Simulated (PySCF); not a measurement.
Assigning NMR signals

Geometry (Å), atoms numbered from 1 in this order:
```xyz
17

F    -0.888   -0.022    2.864
C    -1.366    0.269    1.608
C    -0.463    1.175    0.769
C    -0.593    0.183   -0.401
N     0.602   -0.168   -1.104
Si    2.185   -0.332   -0.441
C    -1.205   -0.853    0.581
H    -2.389    0.629    1.745
H    -0.809    2.190    0.593
H     0.545    1.197    1.173
H    -1.343    0.524   -1.123
H     0.395   -0.726   -1.918
H     2.943   -0.955   -1.522
H     2.258   -1.163    0.769
H     2.695    1.005   -0.125
H    -2.111   -1.364    0.267
H    -0.463   -1.578    0.906
```

Theoretical values (PySCF 2.14): σ from GIAO-PBE0/pcSseg-1, geometry from GFN2-xTB. No relativistic terms, one conformer, gas phase, equivalent nuclei averaged.

Referencing at the same level of theory: ¹³C, ¹H vs TMS.

(1) Assign these signals to the numbered atoms. ¹³C{¹H} NMR (computed): δ 83.0 (CH), 41.6 (CH), 40.9 (CH2).

(2) Assign these signals to the numbered atoms. ¹H NMR (300 MHz, computed): δ 4.84 (m, 1H), 4.74 (s, 3H), 3.24 (m, 1H), 2.72 (m, 2H), 2.45 (m, 2H), 0.47 (br s, 1H).

Results:

(1) 
83.0 → C2, sp3 CH bonded to F: the inductive effect lowers its shielding
41.6 → C4, sp3 CH bonded to N: pulled downfield by the heteroatom
40.9 → C3/C7, sp3 CH2 in a ring: aliphatic region, no heteroatom directly attached

C4 and C3/C7 lie closer than the usual error of such a calculation, so a measured spectrum could show them in the other order.

(2) 
```tsv
δ (ppm)	atoms	environment	reason
4.84	H8	hydrogen on an sp3 CH bonded to F	its carbon carries F, an electronegative neighbour
4.74	H13/H14/H15	hydrogen on a silicon bonded to N	–
3.24	H11	hydrogen on an sp3 CH bonded to N	its carbon carries N, hence the downfield position
2.72	H9/H16	hydrogen on an sp3 CH2 in a ring	–
2.45	H10/H17	hydrogen on an sp3 CH2 in a ring	–
0.47	H12	hydrogen on a nitrogen bonded to C, Si	labile proton, position sensitive to the medium
```

H8 and H13/H14/H15 lie closer than the usual error of such a calculation, so a measured spectrum could show them in the other order.

OH/NH shifts are gas-phase values; hydrogen bonding in solution moves them, usually downfield. Splittings by ¹⁹F in the carbon and heteronuclear signals aren't shown, as no couplings were computed. Shifts are as computed. Against solution values, carbons near 30 ppm lie about +3 ppm off and those near 130 ppm about +5 ppm. Of 1211 compounds with measured shifts, 218 miss one by over three times the rms of a fit or turn the order of signals round; such compounds aren't used in these exercises. No couplings were computed; multiplicities are counted from neighbouring protons, with m where these are inequivalent, close in shift, in a saturated or five-membered ring or joined by F or P, and br s for small geminal =CH2 splittings.

The PBE0/pcSseg-1 NMR shielding run behind this (17 atoms in its input) took 28 s of wall time on one thread of Arm Neoverse V2, with a peak memory of 0.81 GiB. The host was shared with other jobs, which can slow a run.
